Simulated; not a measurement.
Consider the substitution at a C–C bond: `CC#CCCC` + `[CH3][Ge]([OH])([OH])[Cl]` → `C[O][Ge]([CH3])([OH])[Cl]` + `C#CCCC`.

Gas-phase electronic energies from the program, PBE0-D4/def2-TZVP geometries. CBS: MP2 limit from def2 TZ/QZ plus the TZ coupled-cluster correction, frozen cores. Functionals use def2-TZVPP. B3LYP here is the variant with VWN-RPA as its local correlation; programs differ in this. For Ge outer-core shells are correlated without core-valence functions, which leaves a few kJ/mol of doubt a bond. Scalar relativity is left out up to krypton. Each species was taken in one conformer, which may not be the lowest.

| level | ΔE (kcal/mol) | difference from CCSD(T)/CBS |
| --- | --- | --- |
| PBE0-D4 | 19.0 | 1.7 |
| ωB97M-V | 17.4 | 0.1 |
| r2SCAN | 18.3 | 1.0 |
| B3LYP | 17.5 | 0.2 |
| HF/def2-TZVPP | 16.1 | -1.2 |
| CCSD/def2-TZVPP | 16.9 | -0.4 |
| MP2/def2-QZVPP | 18.9 | 1.6 |
| HF/CBS(def2) | 16.1 | -1.2 |
| MP2/CBS(def2) | 19.1 | 1.8 |
| CCSD/CBS(def2) | 17.4 | 0.1 |
| CCSD(T)/CBS | 17.3 | 0 |

Largest T1 diagnostic among the species: 0.011.

CCSD(T)/CBS has its own doubt, a few kJ/mol and more with outer-core shells, so smaller differences from it don't rank the levels.

Wall-clock times of runs on species here: PBE0-D4/def2-TZVP vibrational analysis (3 runs), 1.9 to 3.1 min each. They ran on 2 to 4 threads of AMD EPYC 7R13 or Arm Neoverse V1 (where recorded), plus one NVIDIA H100 GPU for one of the runs. Some shared hosts and GPUs; development build.
